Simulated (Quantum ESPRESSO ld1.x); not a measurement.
The numbers below are computed, except where a source is named.
Question: The aim is neutral americium in [Rn] 5f7 7s2. This ld1.x (Quantum ESPRESSO 7.5) run was made with `OMP_NUM_THREADS=1 ld1.x < ld1.in > ld1.out`. Can the result be used? Name any fault.

```
 &input
    zed=95.0,
    iswitch=1,
    rel=1,
    lsd=1,
    dft='PW',
    config='[Rn] 5f7 7s2 5g1',
    verbosity='high',
    prefix='ld1',
    max_out_wfc=37,
    file_charge='ld1.rho',
 /
```

Output (excerpt):

```
     Program LD1 v.7.5 starts

 %%%%%%%%%%%%%%%%%%%%%%%%%%%%%%%%%%%%%%%%%%%%%%%%%%%%%%%%%%%%%%%%%%%%%%%%%%%%%%
     Error in routine el_config (18):
     l not found:G
 %%%%%%%%%%%%%%%%%%%%%%%%%%%%%%%%%%%%%%%%%%%%%%%%%%%%%%%%%%%%%%%%%%%%%%%%%%%%%%

     stopping ...
```

Answer: No (refused). The line at issue: config='[Rn] 5f7 7s2 5g1'. The program stops in el_config with "l not found:G": the config string knows s, p, d and f alone. The sound input gives -30375.704 hartree.
